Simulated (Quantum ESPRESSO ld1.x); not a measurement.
Q: Am XCII, 4 electrons, occupied as [He] 2s2 (the NIST ground configuration). Method: scalar-relativistic Kohn-Sham, LDA (Slater exchange, VWN5 correlation), spin-polarised, spherical densities, point nucleus; computed with ld1.x of Quantum ESPRESSO 7.5. Some entries of the table are withheld. Estimate them.

| orbital | occ. | eigenvalue (eV) | r(max) (bohr) | <r> (bohr) |
|---|---|---|---|---|
| 1s | 2 | -138551 | 0.0076 | 0.01295 |
| 2s | 2 | -35028.7 | (1) | (2) |
| 2p | 0 | (3) | (4) | (5) |
| 3s | 0 | -14783.5 | 0.120 | (6) |

A: 
(1) 2s r(max) (bohr): 0.045
(2) 2s <r> (bohr): 0.05274
(3) 2p eigenvalue (eV): -30899.6
(4) 2p r(max) (bohr): 0.038
(5) 2p <r> (bohr): 0.04897
(6) 3s <r> (bohr): 0.1252

The run behind this took 1.4 s on one thread (processor not recorded).
